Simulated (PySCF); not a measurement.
The aim was a calculation of CH12GeSi3 (SMILES [CH3][Ge]([SiH3])([SiH3])[SiH3]), singlet, at a GFN2-xTB geometry with CASSCF(8,9)/STO-3G (PySCF).

PySCF was given this input:
```python
from pyscf import gto, scf, mcscf
import numpy

mol = gto.Mole()
mol.atom = '''
    C    -0.12359682   -0.33307461    2.10929339
    Ge   -0.00644919   -0.02051629    0.13586922
    Si   -0.06622045    2.33402000   -0.10289548
    Si   -1.90463104   -1.11414065   -0.76125083
    Si    2.04881230   -1.00511580   -0.50483031
    H    -1.04092667    0.08131860    2.52287324
    H    -0.10921383   -1.39555723    2.34416202
    H     0.71020469    0.12941875    2.63389562
    H     0.05553767    2.73255508   -1.50741677
    H    -1.32158080    2.89907911    0.40126950
    H     1.02352700    2.98611723    0.62951820
    H    -3.15316543   -0.58364376   -0.20565129
    H    -1.88814814   -2.55313510   -0.48247516
    H    -1.97499948   -0.95466988   -2.21596679
    H     2.05888274   -2.45011799   -0.25768994
    H     3.18114778   -0.43556521    0.23138391
    H     2.31523842   -0.80751992   -1.93180548
'''
mol.basis = 'sto-3g'
mol.verbose = 4
mol.build()

mf = scf.RHF(mol)
mf.kernel()
mc = mcscf.CASSCF(mf, 8, 9)
mc.fix_spin_(ss=0.0)
mc.kernel()
occ = numpy.linalg.eigvalsh(mc.fcisolver.make_rdm1(mc.ci, mc.ncas, mc.nelecas))[::-1]
ss = mc.fcisolver.spin_square(mc.ci, mc.ncas, mc.nelecas)[0]
print('natural occupations', occ.round(4), ' <S^2>', round(ss, 4))
```

What the program printed (banner, timings and long lists left out):

```
ecp = {}

******** <class 'pyscf.scf.hf.RHF'> ********
method = RHF
initial guess = minao
damping factor = 0
level_shift factor = 0
DIIS = <class 'pyscf.scf.diis.CDIIS'>
diis_start_cycle = 1
diis_space = 8
diis_damp = 0
SCF conv_tol = 1e-09
SCF conv_tol_grad = None
SCF max_cycles = 50
direct_scf = True
direct_scf_tol = 1e-13
Set gradient conv threshold to 3.16228e-05
Initial guess from minao.
init E= -2949.45491850506
  HOMO = -0.481000589632989  LUMO = -0.0233291901219492  gap/eV = 12.45387
cycle= 1 E= -2952.91395073385  delta_E= -3.46  |g|= 0.526  |ddm|= 4.27
  HOMO = -0.209884848381366  LUMO = 0.407438199381484  gap/eV = 16.79822
cycle= 2 E= -2953.04210118231  delta_E= -0.128  |g|= 0.0807  |ddm|= 1.21
  HOMO = -0.300112826014874  LUMO = 0.339094295763477  gap/eV = 17.39371
cycle= 3 E= -2953.04490125566  delta_E= -0.0028  |g|= 0.0157  |ddm|= 0.153
  HOMO = -0.301860456416206  LUMO = 0.339953870703413  gap/eV = 17.46466
cycle= 4 E= -2953.04504624405  delta_E= -0.000145  |g|= 0.00116  |ddm|= 0.0406
  HOMO = -0.301316227877469  LUMO = 0.340323678099919  gap/eV = 17.45991
cycle= 5 E= -2953.04504707339  delta_E= -8.29e-07  |g|= 0.000342  |ddm|= 0.00265
  HOMO = -0.301342079046106  LUMO = 0.340281591895453  gap/eV = 17.45947
cycle= 6 E= -2953.04504714343  delta_E= -7e-08  |g|= 7.02e-05  |ddm|= 0.000803
  HOMO = -0.301351417449186  LUMO = 0.340280702633512  gap/eV = 17.45970
cycle= 7 E= -2953.04504714657  delta_E= -3.13e-09  |g|= 1.45e-05  |ddm|= 0.000177
  HOMO = -0.301351168585255  LUMO = 0.34028235959659  gap/eV = 17.45974
cycle= 8 E= -2953.04504714671  delta_E= -1.36e-10  |g|= 1.54e-06  |ddm|= 3.97e-05
  HOMO = -0.301351055099695  LUMO = 0.340282004326152  gap/eV = 17.45972
Extra cycle  E= -2953.04504714671  delta_E= -8.64e-12  |g|= 5.37e-07  |ddm|= 3.3e-06
converged SCF energy = -2953.04504714671
Traceback (most recent call last):
  File "input.py", line 32, in <module>
  File "site-packages/pyscf/mcscf/mc1step.py", line 870, in kernel
  File "site-packages/pyscf/mcscf/casci.py", line 875, in check_sanity
  File "site-packages/pyscf/mcscf/casci.py", line 825, in ncore
AssertionError
```

Diagnose this run.

The numbers of orbitals and electrons are swapped; PySCF takes orbitals first. The run stops with an error: `AssertionError`. Mend: CASSCF(mf, 9, 8).
```diff
 mf.kernel()
-mc = mcscf.CASSCF(mf, 8, 9)
+mc = mcscf.CASSCF(mf, 9, 8)
 mc.fix_spin_(ss=0.0)
```
The mended run converges to -2953.09602 Eh.
